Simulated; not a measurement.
`[AlH2][BH]C[SeH]` + `[OH][AlH][OH]` → `O[BH][AlH2]` + `[OH][AlH][CH2][SeH]`  (redistribution)

Isolated molecules relaxed with PBE0-D4/def2-TZVP; ΔE leaves out vibrations. CCSD(T)/CBS adds triple-zeta CCSD(T) − MP2 to the extrapolated MP2 energy (def2 sets, frozen cores). This one scheme is used for every species. Functionals use def2-TZVPP. B3LYP here is the variant with VWN-RPA as its local correlation; programs differ in this. For Se outer-core shells are correlated without core-valence functions, which leaves a few kJ/mol of doubt a bond. Scalar relativity is left out up to krypton. One conformer a species, not always the lowest. Close contacts that the SMILES don't draw, and that count in the energies: Se···Al 2.75 Å in `[AlH2][BH]C[SeH]`; Se···Al 2.72 Å in `[OH][AlH][CH2][SeH]`.

| level | ΔE (kJ/mol) | difference from CCSD(T)/CBS |
| --- | --- | --- |
| PBE-D4 | 15.1 | -7.6 |
| r2SCAN-D4 | 20.8 | -1.9 |
| PBE0-D4 | 17.9 | -4.8 |
| ωB97X-V | 19.6 | -3.1 |
| B2PLYP | 16.2 | -6.5 |
| PBE0 | 15.6 | -7.1 |
| B3LYP | 11.9 | -10.8 |
| MP2/def2-TZVPP | 23.6 | 0.9 |
| SCS-MP2/def2-TZVPP | 21.0 | -1.7 |
| CCSD/def2-TZVPP | 20.2 | -2.5 |
| CCSD(T)/def2-TZVPP | 19.7 | -3.0 |
| HF/def2-QZVPP | 15.0 | -7.7 |
| MP2/def2-QZVPP | 25.5 | 2.8 |
| SCS-MP2/def2-QZVPP | 22.8 | 0.1 |
| HF/CBS(def2) | 15.0 | -7.7 |
| CCSD/CBS(def2) | 23.2 | 0.5 |
| CCSD(T)/CBS | 22.7 | 0 |

Largest T1 diagnostic among the species: 0.014.

The D4 term adds +4.5 kJ/mol with B3LYP and +2.2 kJ/mol with PBE0; it sums over pairs of atoms, weighted by their polarisabilities, and B3LYP, whose exchange is more repulsive, gets the larger term. In def2-TZVPP, CCSD(T) changes the Hartree–Fock value by +5.2 kJ/mol (the triples alone add −0.5 kJ/mol) and MP2 changes it by +9.1 kJ/mol.

CCSD(T)/CBS has its own doubt, a few kJ/mol and more with outer-core shells, so smaller differences from it don't rank the levels.

Wall-clock times of runs on species here (6 to 10 atoms): PBE-D4/def2-TZVPP single point (4 runs), 0.45 to 2.6 s each; r2SCAN-D4/def2-TZVPP single point (4 runs), 0.75 to 4.8 s each; wB97X-V/def2-TZVPP single point (4 runs), 1.1 to 8 s each; PBE0-D4/def2-TZVP vibrational analysis (3 runs), 11 s to 2 min each; MP2/def2-QZVPP single point (3 runs), 3.4 to 26 s each; CCSD(T)/def2-TZVPP single point (4 runs), 2.7 s to 2.3 min each. They ran on 2 to 4 threads of various AMD EPYC, Arm Neoverse and Intel Xeon processors (where recorded). Some hosts were shared, so the times are rough. The program was a development build.
